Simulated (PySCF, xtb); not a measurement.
Y2(mu-F)2(F)4 (F6Y2), SMILES [F][Y]([F])[F].[F][Y]([F])[F] (of the two monomers; the molecule is their bridged dimer), neutral, multiplicity 1.

Harmonic wavenumbers (cm⁻¹) from xtb with GFN2-xTB at its own minimum, in rising order: 31, 42, 54, 60, 64, 83, 125, 134, 140, 150, 159, 205, 244, 252, 432, 439, 451, 452.

Q: What does B3LYP-D3(BJ)/def2-SVP run with PySCF give at its own minimum? (The exact figures need the calculation; the answer reports its results.)

A: 38, 58, 70, 82, 95, 115, 128, 138, 191, 199, 361, 386, 433, 447, 604, 623, 627, 634. Paired by order, the mean absolute difference is 95 cm⁻¹ and the zero-point energies are 5.0 and 7.5 kcal/mol.
